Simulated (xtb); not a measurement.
xtb input (GFN2-xTB):

```bash
xtb mol.xyz --gfn 2 --ohess tight --chrg 1 --uhf 0
```
mol.xyz:
```
3

Ga     0.76146988     0.00766356    -0.10041274
Cl    -0.49568556     1.35190067    -1.24841980
Cl    -0.24802999    -1.35540184     1.26111180
```

End of the output:

```
optimized geometry written to: xtbopt.xyz

           -------------------------------------------------
          | TOTAL ENERGY               -9.936071856789 Eh   |
          | TOTAL ENTHALPY             -9.928435546183 Eh   |
          | TOTAL FREE ENERGY          -9.960131587524 Eh   |
          | GRADIENT NORM               0.000000596831 Eh/α |
          | HOMO-LUMO GAP               3.131689583021 eV   |
           -------------------------------------------------

------------------------------------------------------------------------
------------------------------------------------------------------------
 total:
 SCF:
 ANC optimizer:
 analytical hessian:
```
